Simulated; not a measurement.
All-electron atom: the platinum ion Pt4+ in [Xe] 4f14 5d6. Method: scalar-relativistic Kohn-Sham, PBEsol, spin-polarised, spherical densities, finite nucleus; open shells are filled with parallel spins first (spin-orbit coupling, left out, can overturn this in heavy ions); Fermi nuclear charge, rms radius 5.427 fm; computed with a radial shooting solver on a logarithmic mesh with Libxc functionals.

Local quantities along the radius. ELF = 1/(1 + alpha^2) is the electron localisation function; alpha = (tau - tau_W)/tau_unif compares the Pauli kinetic energy density with that of the uniform gas (summed over spins). tau is taken from the large components.

r (bohr),ELF,alpha
0.0007413,1.000,0.02177
0.0009808,0.999,0.02284
0.001298,0.999,0.02458
0.001731,0.999,0.02742
0.00229,0.999,0.03174
0.00303,0.999,0.03864
0.004042,0.997,0.05051
0.005348,0.995,0.07099
0.007075,0.988,0.1100
0.009437,0.963,0.1947
0.01249,0.873,0.3812
0.01652,0.621,0.7815
0.02204,0.361,1.332
0.02916,0.378,1.283
0.03858,0.611,0.7973
0.05145,0.742,0.5893
0.06808,0.604,0.8092
0.09007,0.354,1.352
0.1201,0.513,0.9746
0.159,0.718,0.6266
0.2103,0.491,1.018
0.2805,0.307,1.501
0.3712,0.665,0.7091
0.4911,0.667,0.7059
0.655,0.369,1.307
0.8667,0.433,1.145
1.147,0.664,0.7108
1.529,0.550,0.9054
2.024,0.251,1.728
2.677,0.048,4.462
3.571,0.003,19.43
4.725,0.000,173.1

On this mesh the ELF has minima near r = 0.025, 0.090, 0.24, 0.75 bohr, which separate the shells, and maxima near 0.051 (0.74), 0.16 (0.72), 0.43 (0.72), 1.1 (0.66).

The run behind this took 0.26 s of wall time on one thread of Arm Neoverse V2. The host was shared with other jobs, which can slow a run.
